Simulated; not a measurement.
The numbers below are computed, except where a source is named.
Species: Zn4+. Configuration: [Ar] 3d8. Level of theory: Dirac Kohn-Sham, PBE, spin-unpolarised, spherical densities, finite nucleus; open shells are shared between the two j in proportion to 2j + 1; Fermi nuclear charge, rms radius 3.9283 fm (a radial shooting solver on a logarithmic mesh with Libxc functionals).

Normalised radial functions P(r) = r R(r) (large component), r in bohr:

| r | 3d3/2 | 3d5/2 |
|---|---|---|
| 0.006127 | 0.0001 | 0.0001 |
| 0.007788 | 0.0002 | 0.0001 |
| 0.009822 | 0.0003 | 0.0003 |
| 0.01249 | 0.0006 | 0.0006 |
| 0.01575 | 0.0012 | 0.0011 |
| 0.02002 | 0.0024 | 0.0022 |
| 0.02545 | 0.0046 | 0.0043 |
| 0.03209 | 0.0085 | 0.0081 |
| 0.0408 | 0.0159 | 0.0154 |
| 0.05145 | 0.0288 | 0.0279 |
| 0.06541 | 0.0519 | 0.0506 |
| 0.08249 | 0.0892 | 0.0873 |
| 0.1049 | 0.1509 | 0.1483 |
| 0.1322 | 0.2413 | 0.2377 |
| 0.1681 | 0.3731 | 0.3685 |
| 0.212 | 0.5375 | 0.5321 |
| 0.2695 | 0.7333 | 0.7273 |
| 0.3399 | 0.9194 | 0.9137 |
| 0.4321 | 1.0669 | 1.0623 |
| 0.5449 | 1.1231 | 1.1203 |
| 0.6927 | 1.0677 | 1.0673 |
| 0.8736 | 0.9159 | 0.9176 |
| 1.111 | 0.6954 | 0.6986 |
| 1.401 | 0.4679 | 0.4715 |
| 1.78 | 0.2632 | 0.2662 |
| 2.245 | 0.1227 | 0.1246 |
| 2.854 | 0.0418 | 0.0427 |

3d3/2: eigenvalue -73.598 eV, 0 radial nodes, <r> = 0.771 bohr, 90 % of the charge inside 1.29 bohr. 3d5/2: eigenvalue -73.169 eV, 0 radial nodes, <r> = 0.775 bohr, 90 % of the charge inside 1.29 bohr.

Run time: the calculation behind this needed 0.08 s of wall time on one thread (processor not recorded).
